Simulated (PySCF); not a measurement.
# Spinor energies of Mt⁶⁴⁺ (meitnerium, charge +64)

Start: [Kr] 4d9; 4d3/2 filled at m_j = -3/2, -1/2, +1/2, +3/2; 4d5/2 filled at m_j = -3/2, -1/2, +1/2, +3/2, +5/2. Calculated with PySCF 2.14 in an uncontracted even-tempered set (15 s from 12 bohr⁻², ratio 2.8; 14 p from 16 bohr⁻², ratio 2.8; 9 d from 16 bohr⁻², ratio 2.8; 3 f from 65 bohr⁻², ratio 3): generalised Hartree-Fock with the X2C-1e Hamiltonian and a Gaussian nucleus; one run each with spin-orbit coupling (SO) switched off, then screened by Boettger's factors.

```
spinor shell  electrons  ε, spin-free (eV)  ε, screened SO (eV)  weight of nominal j (screened SO)  rms radius, screened SO (bohr)
       1s1/2          2          -182391.4            -182135.7                              1.000                          0.0114
       2s1/2          2           -39782.7             -39699.4                              1.000                          0.0468
       2p1/2          2           -31513.0             -38642.6                              1.000                          0.0383
       2p3/2          4           -31513.0             -29377.3                              1.000                          0.0504
       3s1/2          2           -13325.2             -13297.0                              1.000                           0.120
       3p1/2          2           -11066.2             -12811.1                              1.000                           0.113
       3p3/2          4           -11066.2             -10514.9                              1.000                           0.135
       3d3/2          4            -9569.5              -9808.4                              1.000                           0.116
       3d5/2          6            -9569.5              -9395.0                              1.000                           0.121
       4s1/2          2            -6008.5              -5998.5                              1.000                           0.248
       4p1/2          2            -5197.1              -5778.6                              1.000                           0.244
       4d3/2          4            -4613.9              -4693.9                              1.000                           0.267
       4d5/2          5            -4613.9              -4554.7                              1.000                           0.276
```

(1) Where does 4p3/2 lie, and what is the 4p spin-orbit splitting (screened SO)?

```csv
quantity,spin-free,screened SO
E (hartree),-40266.21796,-40565.04374
M_J,5/2,5/2
⟨J²⟩,8.750,8.750
⟨L²⟩,6.000,6.546
⟨S²⟩,0.750,1.297
```

Each row is a mean over spinors that exchange with the open shell spreads, by up to 23.034 eV (4p3/2).

Breit and QED terms are absent; they matter most for the inner s and p1/2 levels.

Densities and radii are taken from the X2C orbitals without a picture-change correction, which distorts them close to the nucleus.

Without spin-orbit coupling the j labels of p, d and f shells carry no meaning; the spin-free column gives the mean over the occupied spinors of each nl shell.

## Answers

(1) At -5010.1 eV, 768.49 eV above 4p1/2.
